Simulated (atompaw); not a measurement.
**Pseudopotential generation for F (Z = 9): PAW (atompaw), PBEsol, scalar-relativistic.**

* Element: F
* Generator: atompaw 4.2.0.5
* Type: PAW
* Functional: PBEsol
* Relativity: scalar-relativistic
* Frozen core: [He]
* Valence charge: 7
* Reference configuration: 2s2 2p4.5 (charge +0.5)
* Partial waves: 2s (bound): rc 0.85 bohr; 2s channel at -0.45 Ry: rc 0.85 bohr; 2p (bound): rc 1.60 bohr; 2p channel at -0.9 Ry: rc 1.60 bohr
* Local potential: vpsmatchnc scheme with l = 2 at -0.5 Ry, radius 1.50 bohr
* Core correction: smooth core density matched at 1.05 bohr
* Augmentation charge: besselshape compensation charge, radius 1.25 bohr; PAW radius 1.60 bohr; waves and projectors: modrrkj vanderbiltortho

All-electron outer shells of the reference configuration (PBEsol, scalar-relativistic, ld1.x):

```json
{"shell": "2s", "level (eV)": "-38.02", "outermost node (bohr)": "0.24", "outermost maximum (bohr)": "0.76"}
{"shell": "2p", "level (eV)": "-19.16", "outermost node (bohr)": "–", "outermost maximum (bohr)": "0.70"}
```

(1) Does the generator finish with these settings?

## Answers

(1) No. atompaw 4.2.0.5 stopped with "atompaw: The overlap operator has at least one negative eigenvalue!": the overlap operator built from these waves and projectors is not positive definite.

Run time: the atompaw run behind this lasted 0.28 s of wall time on one thread (processor not recorded).
